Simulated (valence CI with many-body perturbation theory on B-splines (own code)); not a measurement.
**Energy levels of Fl I**

Method: relativistic CI+MBPT: four valence electrons over a frozen Dirac-Fock core [Rn] 5f14 6d10, radial functions for each j: 9 s, 9 p, 8 d, 6 f, 3 g, 1 h, with the one-electron correlation potential Σ1, the two-electron term Σ2, the three-electron term Σ3, Breit, model QED; selected CI, second order for the rest, scaled by the run's own slope (own B-spline code, finite nucleus).

Mean errors against measured p-block spectra of neutral and singly charged atoms are about 60 cm⁻¹ for light ones, 150 cm⁻¹ for heavy ones and 200 to 350 for 6p and 7p shells, the worst levels three or four times that. The list stops below the first excitations out of the core.

Levels 1 to 15 of 15, with energies above the lowest level, (7s^2 7p1/2^2) J=0. "Leading %" is the weight of the configuration and term that name the level; weights of strongly mixed levels are sums over their largest components and can fall short, so below about 35 % the name and the second component can differ from the true leading terms, or belong to a minority configuration. In the jj column 3d3/2^4 stands for four electrons in 3d with j = 3/2. Lifetimes count E1, E2, E3, M1 and M2 decay at the calculated energies, and are blank where another channel may lead or the interval is too uncertain; long ones can be off by a factor of two.

| No. | Configuration | Term | J | E (cm⁻¹) | Leading % | g | Leading jj | Lifetime |
| --- | --- | --- | --- | --- | --- | --- | --- | --- |
| 1 | 7s²7p² | ³P | 0 | 0.0 | 71 |  | 7s^2 7p1/2^2 (98 %) |  |
| 2 | 7s²7p² | ³P | 1 | 28149 | 98 | 1.499 | 7s^2 7p1/2 7p3/2 (98 %) | 4.24 ms |
| 3 | 7s²7p² | ¹D | 2 | 30355 | 60 | 1.188 | 7s^2 7p1/2 7p3/2 (97 %) | 18.7 ms |
| 4 | 7s²7p8s | ³P° | 0 | 43298 | 97 |  | 7s^2 7p1/2 8s (97 %) | 17.5 ns |
| 5 | 7s²7p8s | ³P° | 1 | 43640 | 66 | 1.340 | 7s^2 7p1/2 8s (96 %) | 8.22 ns |
| 6 | 7s²7p8p | ³D | 1 | 51107 | 71 | 0.666 | 7s^2 7p1/2 8p1/2 (96 %) | 66.6 ns |
| 7 | 7s²7p8p | ³P | 0 | 52457 | 65 |  | 7s^2 7p1/2 8p1/2 (95 %) | 48.7 ns |
| 8 | 7s²7p8p | ³P | 1 | 54580 | 48 | 1.496 | 7s^2 7p1/2 8p3/2 (96 %) | 30.8 ns |
| 9 | 7s²7p8p | ³D | 2 | 54751 | 50 | 1.170 | 7s^2 7p1/2 8p3/2 (96 %) | 32.3 ns |
| 10 | 7s²7p7d | ³F° | 2 | 55281 | 71 | 0.773 | 7s^2 7p1/2 7d3/2 (96 %) | 38.4 ns |
| 11 | 7s²7p7d | ³D° | 1 | 55698 | 49 | 0.831 | 7s^2 7p1/2 7d3/2 (95 %) | 4.70 ns |
| 12 | 7s²7p7d | ³P° | 2 | 55703 | 44 | 1.279 | 7s^2 7p1/2 7d5/2 (96 %) | 7.47 ns |
| 13 | 7s²7p7d | ³F° | 3 | 55782 | 44 | 1.113 | 7s^2 7p1/2 7d5/2 (96 %) | 8.51 ns |
| 14 | 7s²7p9s | ³P° | 0 | 56894 | 96 |  | 7s^2 7p1/2 9s (96 %) | 54.4 ns |
| 15 | 7s²7p9s | ³P° | 1 | 56977 | 64 | 1.331 | 7s^2 7p1/2 9s (96 %) | 16.8 ns |

The ionisation energy to 7s²7p ²P°1/2 of the next ion comes out as 8.4702 eV. All 15 levels together are meant to be complete up to 57910 cm⁻¹.

The run behind this took 2.1 min of wall time on one thread of Intel Xeon 6975P-C (Granite Rapids). The host was shared, so the time is rough.
